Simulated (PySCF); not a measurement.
ThO2 at several levels of theory

Computed with PySCF 2.14.0 (density fitting, no spin-orbit coupling) at the geometry relaxed with BP86:

```xyz
3
ThO2 (singlet)
Th    0.0550    0.5047    0.0000
O    -0.0527   -0.4838    1.6276
O    -0.0527   -0.4838   -1.6276
```

```json
{"level": "BP86", "basis": "Th Stuttgart RSC 1997 with ECP60, O def2-SVP", "state": "singlet", "HOMO (eV)": "-5.37", "gap (eV)": "2.48", "charge on Th1 (e)": "0.83", "population of f-type functions on Th1 (core shells left out)": "1.10", "dipole about the centre of mass (D)": "6.48", "largest force component (eV/Å)": "0.01"}
{"level": "PBE", "basis": "the same", "state": "singlet", "HOMO (eV)": "-5.27", "gap (eV)": "2.32", "charge on Th1 (e)": "0.83", "population of f-type functions on Th1 (core shells left out)": "1.10", "dipole about the centre of mass (D)": "6.47", "largest force component (eV/Å)": "0.12"}
{"level": "wB97X", "basis": "the same", "state": "singlet", "HOMO (eV)": "-8.94", "gap (eV)": "8.39", "charge on Th1 (e)": "0.98", "population of f-type functions on Th1 (core shells left out)": "1.02", "dipole about the centre of mass (D)": "7.43", "largest force component (eV/Å)": "1.04"}
{"level": "r2SCAN", "basis": "the same", "state": "singlet", "HOMO (eV)": "-5.45", "gap (eV)": "3.00", "charge on Th1 (e)": "0.98", "population of f-type functions on Th1 (core shells left out)": "1.04", "dipole about the centre of mass (D)": "6.84", "largest force component (eV/Å)": "0.36"}
{"level": "TPSS", "basis": "the same", "state": "singlet", "HOMO (eV)": "-5.27", "gap (eV)": "2.54", "charge on Th1 (e)": "0.91", "population of f-type functions on Th1 (core shells left out)": "1.06", "dipole about the centre of mass (D)": "6.62", "largest force component (eV/Å)": "0.06"}
{"level": "BP86", "basis": "Th cc-pVDZ-X2C, O x2c-SVPall", "state": "singlet", "HOMO (eV)": "-5.31", "gap (eV)": "2.43", "charge on Th1 (e)": "0.65", "population of f-type functions on Th1 (core shells left out)": "1.13", "dipole about the centre of mass (D)": "6.47", "largest force component (eV/Å)": "0.04"}
```

Charges are Mulliken's, which hang on the basis. The relaxation used the grid (50, 194), these runs (75, 302) or, all-electron (x2c bases, spin-free X2C Hamiltonian), (99, 590).

**Question.** What does BP86 with Th Stuttgart RSC 1997 with ECP60, O def2-TZVP give here?

**Answer.** state singlet, HOMO (eV) -5.34, gap (eV) 2.43, charge on Th1 (e) 1.21, population of f-type functions on Th1 (core shells left out) 1.00, dipole about the centre of mass (D) 6.47, largest force component (eV/Å) 0.09. Time: 14 s on 2 threads of AMD EPYC 9R14 (Zen 4), with other jobs on the host, from free ions and atoms.

In the first row's basis the gap widens with exact exchange: 2.3 to 3.0 eV for PBE, BP86, TPSS, r2SCAN (none); 8.4 eV for wB97X (rising or full at long range).
